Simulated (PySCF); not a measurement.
Someone meant to run PBE0/pcseg-1 in PySCF on H3Si2, charge +1, singlet, at a GFN2-xTB geometry (a state made from the parent by changing its charge).

PySCF was given this input:
```python
from pyscf import gto, scf, dft

mol = gto.M(
    atom='''
Si    1.367721   -0.024714   -0.023930
Si   -1.053010    0.019027    0.018424
H    -1.448226    1.410637   -0.236249
H    -1.453802   -0.439042    1.355275
H    -1.503929   -0.891982   -1.041937
''',
    basis='pcseg-1',
    charge=1,
    spin=0,
    verbose=4,
)

mf = dft.RKS(mol)
mf.xc = 'pbe0'
mf.disp = 'd3-bj'
mf.kernel()
mf.analyze()
```

It wrote (shortened):

```
number of NR pGTOs = 109
number of NR cGTOs = 51
basis = pcseg-1
ecp = {}

******** <class 'pyscf.dft.rks.RKS'> ********
method = RKS
initial guess = minao
damping factor = 0
level_shift factor = 0
DIIS = <class 'pyscf.scf.diis.CDIIS'>
diis_start_cycle = 1
diis_space = 8
diis_damp = 0
SCF conv_tol = 1e-09
SCF conv_tol_grad = None
SCF max_cycles = 50
direct_scf = True
direct_scf_tol = 1e-13
XC library pyscf.dft.libxc version 7.1.2
    S. Lehtola, C. Steigemann, M. J. T. Oliveira, and M. A. L. Marques,  SoftwareX 7, 1–5 (2018)
XC functionals = pbe0
    C. Adamo and V. Barone,  J. Chem. Phys. 110, 6158 (1999)
    M. Ernzerhof and G. E. Scuseria,  J. Chem. Phys. 110, 5029 (1999)
radial grids:
    Treutler-Ahlrichs [JCP 102, 346 (1995); DOI:10.1063/1.469408] (M4) radial grids

becke partition: Becke, JCP 88, 2547 (1988); DOI:10.1063/1.454033
pruning grids: <function nwchem_prune>
grids dens level: 3
symmetrized grids: False
atomic radii adjust function: <function treutler_atomic_radii_adjust>
small_rho_cutoff = 0
Set gradient conv threshold to 3.16228e-05
Initial guess from minao.
tot grids = 67784
Traceback (most recent call last):
  File "input.py", line 20, in <module>
  File "<string>", line 2, in kernel
  File "site-packages/pyscf/scf/hf.py", line 2099, in scf
  File "site-packages/pyscf/scf/hf.py", line 133, in kernel
  File "site-packages/pyscf/scf/hf.py", line 311, in energy_tot
  File "site-packages/pyscf/scf/dispersion.py", line 256, in check_disp
ValueError: Unknown dispersion version d3-bj.
```

Question: What went wrong, and how is it mended?

Answer: The dispersion key is misspelt. The program stops before any SCF cycle: `ValueError: Unknown dispersion version d3-bj.`. Mend: drop it, as the mended run does, or spell it d3bj.
```diff
 mf.xc = 'pbe0'
-mf.disp = 'd3-bj'
 mf.kernel()
```
The mended run converges to -580.12220 Eh.
